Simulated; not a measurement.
Relaxation of a periodic cell of 15 atoms, H8CO6 (contents 4 H2O + 1 CO2, density as packed 1.04 g/cm³ with natural masses), to a largest force component of 0.3 eV/Å in at most 15 steps.

Level of theory: DFT PBE-D3(BJ), scalar-relativistic, plane waves, PAW. Settings: accuracy low, cutoff 420 eV, k mesh 1x1x1, fermi-dirac smearing 0.02 eV, no spin polarisation.

```xyz
15
Lattice="5.7083 0.0000 0.0000 0.0000 5.7083 0.0000 0.0000 0.0000 5.7083" Properties=species:S:1:pos:R:3:forces:R:3
O 0.409 1.511 5.926 0.05 -0.26 -0.64
H 0.222 0.935 5.170 -0.13 0.08 -0.13
H -0.031 2.344 5.700 0.03 -0.12 0.02
O 3.364 5.947 5.563 -0.04 0.02 0.61
H 3.496 6.119 4.618 0.15 -0.04 0.10
H 3.207 4.992 5.607 0.00 0.19 0.09
O 3.896 4.269 3.430 0.20 -0.47 -0.14
H 3.009 4.640 3.317 -0.16 0.02 -0.25
H 3.784 3.599 4.121 0.09 -0.10 0.03
O 5.137 1.510 2.767 -0.42 0.10 0.65
H 4.888 0.700 2.299 0.10 0.04 -0.19
H 4.426 2.133 2.554 0.48 0.10 -0.09
C 2.113 1.871 2.370 -0.66 0.53 -0.75
O 2.386 0.934 3.031 -0.57 0.61 -0.61
O 1.839 2.808 1.710 0.88 -0.70 1.28
```

Task: Where does it end, and by what steps?

Result: It did not converge within its limit. Limits of this set-up: coarse k mesh, low accuracy level. After 14 steps the energy has fallen by 1.791 eV; H5 moved furthest, 1.69 Å.

```
step  energy less start (eV)  largest force component (eV/Å)  accepted
   0                  0.0000                           1.280       yes
   1                 -0.3661                           1.723       yes
   2                 -0.5397                           2.540       yes
   3                 -0.7558                           1.580       yes
   4                 -0.9179                           1.284       yes
   5                 -1.0630                           0.876       yes
   6                 -1.1872                           0.665       yes
   7                 -1.2998                           0.548       yes
   8                 -1.3930                           0.326       yes
   9                 -1.4532                           0.681       yes
  10                 -1.5139                           0.567       yes
  11                 -1.5861                           0.526       yes
  12                 -1.6797                           0.986       yes
  13                 -1.7374                           0.891       yes
  14                 -1.7914                           0.844       yes
```

```xyz
15
Lattice="5.7083 0.0000 0.0000 0.0000 5.7083 0.0000 0.0000 0.0000 5.7083" Properties=species:S:1:pos:R:3
O 0.929 2.021 4.819
H 0.270 1.893 4.082
H 0.463 2.617 5.431
O 4.369 5.855 6.313
H 4.910 6.172 5.550
H 3.800 5.152 5.910
O 3.095 3.740 4.186
H 2.707 4.405 3.584
H 2.323 3.167 4.435
O 4.731 1.688 3.036
H 4.573 1.275 2.155
H 4.097 2.434 3.183
C 1.956 1.299 1.831
O 1.671 0.212 2.167
O 2.251 2.381 1.499
```

Time of the run: 17 s on 1 thread of Arm Neoverse V1, on a shared host, peak memory 0.3 GiB.
